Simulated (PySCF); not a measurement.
## Excitation energy of Pa by level of theory

Pa [Rn] 5f2 6d1 7s2 (high-spin determinant) → Pa [Rn] 5f1 6d2 7s2 (high-spin determinant), as a difference of total energies. Calculation: PySCF 2.14, in cc-pVDZ-X2C (9s8p6d4f1g, 100 functions); the spin-free X2C one-electron Hamiltonian (Gaussian nucleus). Correlated levels: valence: [Xe] 4f14 5d10 frozen; valence and next inner shell: [Kr] 4d10 4f14 frozen. The calculations carry no spin-orbit coupling.

```
                                method  excitation energy (cm⁻¹)
                                   UHF                   -2630.4
                                   LDA                    9535.4
                                   PBE                    9629.0
                                  PBE0                    7044.0
                                r2SCAN                    9421.6
                         MP2 (valence)                    320.37
                     SCS-MP2 (valence)                   -309.77
    MP2 (valence and next inner shell)                    134.22
SCS-MP2 (valence and next inner shell)                   -488.89
```

A first-order spin-orbit estimate (lowest level to lowest level, LS coupling) adds 0.027 eV.

One determinant can mix LS terms or lose the atom's symmetry, so its energy needn't be that of a pure term.
